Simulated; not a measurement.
Computed with an electronic-structure code on PBE0-D4/def2-TZVP structures; ΔE is electronic, products minus reactants. CBS: MP2 limit from def2 TZ/QZ plus the TZ coupled-cluster correction, frozen cores. DFT in def2-TZVPP. B3LYP here is the variant with VWN-RPA as its local correlation; programs differ in this. One conformer a species, not always the lowest.

Reaction (ligand exchange at the Si–N bond): `BN([SiH3])C=C` + `N=C=C(O)F` → `OC(F)=C=N[SiH3]` + `BNC=C`

Question: Is it downhill or uphill in electronic energy at CCSD(T)/CBS, and by how much? (Best estimate.)

Answer: the program gave: Downhill: ΔE = -15.6 kJ/mol.

Question: What do these levels give: PBE-D4, B3LYP-D4, ωB97X-V, B2PLYP, PBE0, B3LYP? (Estimate.)

Answer: The calculation gave: PBE-D4 -21.4, B3LYP-D4 -23.0, ωB97X-V -19.3, B2PLYP -25.9, PBE0 -25.1, B3LYP -31.4 kJ/mol.

Largest T1 diagnostic among the species: 0.014.

The D4 term adds +8.3 kJ/mol with B3LYP and +4.3 kJ/mol with PBE0; it sums over pairs of atoms, weighted by their polarisabilities, and B3LYP, whose exchange is more repulsive, gets the larger term. In def2-TZVPP, CCSD(T) changes the Hartree–Fock value by +17.7 kJ/mol (the triples alone add +1.9 kJ/mol) and MP2 changes it by +14.8 kJ/mol.

Wall times of runs on species here: PBE0-D4/def2-TZVP vibrational analysis (3 runs), 56 to 87 s each. They ran on 2 to 4 threads of various AMD EPYC and Arm Neoverse processors, plus one NVIDIA H100 GPU for one of the runs. Shared hosts and GPUs; development build.
